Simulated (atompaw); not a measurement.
Plane-wave convergence, PAW (atompaw) potential for gold

* Element: Au
* Generator: atompaw 4.2.0.5
* Type: PAW
* Functional: LDA (PW92)
* Relativity: scalar-relativistic
* Frozen core: [Kr] 4d10 4f14 5s2
* Valence charge: 17
* Reference configuration: 5p6 5d10 6s1 6p0
* Partial waves: 6s (bound): rc 2.05 bohr; 6s channel at 0.3 Ry: rc 2.05 bohr; 5p (bound): rc 1.80 bohr; 6p (bound, empty): rc 2.05 bohr; 5d (bound): rc 2.05 bohr; 5d channel at 2.35 Ry: rc 2.05 bohr
* Local potential: vpsmatchnc scheme with l = 3 at 0.5 Ry, radius 1.60 bohr
* Core correction: smooth core density matched at 1.50 bohr
* Augmentation charge: sinc compensation charge, radius 1.55 bohr; PAW radius 2.05 bohr; waves and projectors: custom polynom vanderbiltortho

The pseudo-atom Hamiltonian at the reference potential is diagonalised in spherical Bessel functions j_l(qr) that vanish at 20 bohr, with q² up to the cutoff. All-electron valence levels (Ry): 6s -0.4471, 5p -4.4144, 6p -0.0648, 5d -0.5230.

Question: How do the lowest levels (Ry) of each channel move with the cutoff, and are there ghosts?

Answer:

```json
{"cutoff (Ry)": "8", "s #1": "-8.9610", "s #2": "-0.4211", "p #1": "-1.7717", "p #2": "-0.0190", "p #3": "0.0695", "d #1": "0.0070", "d #2": "0.0790", "f #1": "0.1157", "Σ f·Δε (mRy)": "21181.9"}
{"cutoff (Ry)": "12", "s #1": "-11.1124", "s #2": "-0.4459", "p #1": "-3.7544", "p #2": "-0.0593", "p #3": "0.0579", "d #1": "-0.3358", "d #2": "0.0710", "f #1": "0.1157", "Σ f·Δε (mRy)": "5833.1"}
{"cutoff (Ry)": "18", "s #1": "-11.6225", "s #2": "-0.4467", "p #1": "-4.3811", "p #2": "-0.0646", "p #3": "0.0568", "d #1": "-0.5141", "d #2": "0.0703", "f #1": "0.1157", "Σ f·Δε (mRy)": "288.8"}
{"cutoff (Ry)": "25", "s #1": "-11.7153", "s #2": "-0.4470", "p #1": "-4.4116", "p #2": "-0.0647", "p #3": "0.0568", "d #1": "-0.5209", "d #2": "0.0703", "f #1": "0.1157", "Σ f·Δε (mRy)": "38.1"}
{"cutoff (Ry)": "40", "s #1": "-11.8081", "s #2": "-0.4471", "p #1": "-4.4138", "p #2": "-0.0648", "p #3": "0.0568", "d #1": "-0.5229", "d #2": "0.0703", "f #1": "0.1157", "Σ f·Δε (mRy)": "5.0"}
{"cutoff (Ry)": "50", "s #1": "-11.8270", "s #2": "-0.4471", "p #1": "-4.4143", "p #2": "-0.0648", "p #3": "0.0568", "d #1": "-0.5229", "d #2": "0.0703", "f #1": "0.1157", "Σ f·Δε (mRy)": "1.7"}
{"cutoff (Ry)": "60", "s #1": "-11.8358", "s #2": "-0.4471", "p #1": "-4.4143", "p #2": "-0.0648", "p #3": "0.0568", "d #1": "-0.5230", "d #2": "0.0703", "f #1": "0.1157", "Σ f·Δε (mRy)": "1.0"}
{"cutoff (Ry)": "80", "s #1": "-11.8541", "s #2": "-0.4471", "p #1": "-4.4144", "p #2": "-0.0648", "p #3": "0.0568", "d #1": "-0.5230", "d #2": "0.0703", "f #1": "0.1157", "Σ f·Δε (mRy)": "0.3"}
{"cutoff (Ry)": "400", "s #1": "-11.8843", "s #2": "-0.4471", "p #1": "-4.4144", "p #2": "-0.0648", "p #3": "0.0568", "d #1": "-0.5230", "d #2": "0.0703", "f #1": "0.1157", "Σ f·Δε (mRy)": "0.0"}
```

Result: ghost state, extra bound levels that the all-electron valence spectrum of the same l lacks: s at -161.7 eV (a true bound ghost makes a file unfit for plane-wave use); 10 mRy is reached at 40 Ry and 1 mRy at 60 Ry.

The atompaw run behind this took 22 s of wall time on one thread (processor not recorded).
